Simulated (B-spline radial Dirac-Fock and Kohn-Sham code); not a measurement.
## Run log: Th

ΔSCF core binding energies without Breit or QED terms, calculated with a radial atomic solver. Keys: rel is the Hamiltonian (dirac, or spin-free x2c and nr, where L3 and M5 stand for the whole 2p and 3d shells), method is hf or an exchange,correlation pair (spin-unpolarised, also for the hole states), nuc the nuclear model, radius_factor scales its radius, rmax is the box in bohr, h the logarithmic mesh step, order the B-spline order, points the quadrature points per cell, c_factor scales the speed of light, and damp, ndamp, maxit and tol steer the iteration. The run stops when the commutator error falls below 10·tol·max(1, Z/10), or the numerical noise floor, and the energy has settled to about 1e-8 Ha; the virial ratio is −V/T.

Input (task.json):

```json
{"items": [{"Z": 90, "q": 0, "cfg": [[1, 0, 2], [2, 0, 2], [2, 1, 6], [3, 0, 2], [3, 1, 6], [3, 2, 10], [4, 0, 2], [4, 1, 6], [4, 2, 10], [4, 3, 14], [5, 0, 2], [5, 1, 6], [5, 2, 10], [6, 0, 2], [6, 1, 6], [6, 2, 2], [7, 0, 2]], "A": 232, "rrms": 5.7848, "do": "settings", "holes": ["K", "L3", "M5"],
  "settings": [{"rel": "dirac", "method": "hf", "nuc": "fermi", "radius_factor": 1.0, "rmax": 45.0, "h": 0.3, "order": 9, "points": 10, "c_factor": 1.0, "maxit": 60, "damp": 0.5, "ndamp": 3, "tol": 1e-08}]}]}
```

Command: `python xray2_run.py task.json out`

Ground-state iterations:

```
iter   energy (Ha)        error
   1   -26507.94543058  3.20e+00
   2   -26510.17716204  1.46e-01
   3   -26510.44573396  5.79e-02
   4   -26510.48244250  2.48e-02
   5   -26510.48766232  5.42e-03
   6   -26510.48844757  1.42e-03
   7   -26510.48850912  4.51e-04
   8   -26510.48851890  2.12e-04
   9   -26510.48852111  2.94e-05
  10   -26510.48852119  8.47e-06
  11   -26510.48852120  1.07e-06
  12   -26510.48852120  1.70e-07
```

The ground state converged in 12 iterations, with total energy -26510.48852 Ha, virial ratio 1.82738 and highest orbital energy -5.70 eV. ΔSCF binding energies: K (1s) 110332.2 eV, L3 (2p3/2) 16362.4 eV, M5 (3d5/2) 3347.8 eV.
